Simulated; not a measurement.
Q: Predict a relaxed structure of InCl2(CN) (InCNCl₂), charge 0, singlet, at PBE0-D4/def2-SVP.

A: 
Cartesian coordinates in Å:
```
In 0.123 -0.190 0.554
Cl 0.173 1.295 2.330
Cl 0.569 -2.423 0.973
C -0.315 0.474 -1.391
N -0.550 0.844 -2.465
```
Point group C2v (tolerance 0.1 Å). This is one stationary point.

In the def2 sets In takes a core potential; there is no spin–orbit coupling.

The PBE0-D4/def2-SVP relaxation behind this (5 atoms in its input) took 7 s (wall time) on 4 threads of Arm Neoverse V2. The host was shared with other jobs. The program was a development build.
